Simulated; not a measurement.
`[SiH3][SnH]([Cl])[Cl]` + `SC1=C[Se][SiH2]1` → `[SH][SnH]([Cl])[Cl]` + `[SiH3]C1=C[Se][SiH2]1`  (redistribution)

Computed with an electronic-structure code on PBE0-D4/def2-TZVP structures; ΔE is electronic, products minus reactants. CCSD(T)/CBS is the MP2 limit (def2-TZVPP, def2-QZVPP) plus CCSD(T) − MP2 in def2-TZVPP, frozen cores. def2 core potentials past Kr. For Se, Sn outer-core shells are correlated without core-valence functions, which leaves a few kJ/mol of doubt a bond. Scalar relativity is left out up to krypton. One conformer a species, not always the lowest.

| species | CCSD(T)/CBS(def2) energy (Eh) |
| --- | --- |
| `[SiH3][SnH]([Cl])[Cl]` | -1425.15460 |
| `SC1=C[Se][SiH2]1` | -3166.05048 |
| `[SH][SnH]([Cl])[Cl]` | -1532.67433 |
| `[SiH3]C1=C[Se][SiH2]1` | -3058.56097 |

Work out ΔE.

ΔE = (-1532.67433) + (-3058.56097) − (-1425.15460) − (-3166.05048) = -0.03022 Eh = -79.3 kJ/mol.

Largest T1 diagnostic among the species: 0.012.

From PBE to PBE0 (25 % exact exchange), in def2-TZVPP and without D4, ΔE moves by −5.3 kJ/mol. In def2-TZVPP, CCSD(T) changes the Hartree–Fock value by +8.3 kJ/mol (the triples alone add +0.3 kJ/mol) and MP2 changes it by +5.2 kJ/mol.

Wall times of runs on species here: CCSD(T)/def2-TZVPP single point (4 runs), 14 s to 9.2 min each. They ran on 2 to 4 threads of various AMD EPYC, Arm Neoverse and Intel Xeon processors, plus one NVIDIA H100 GPU for one of the runs. Shared hosts and GPUs; development build.
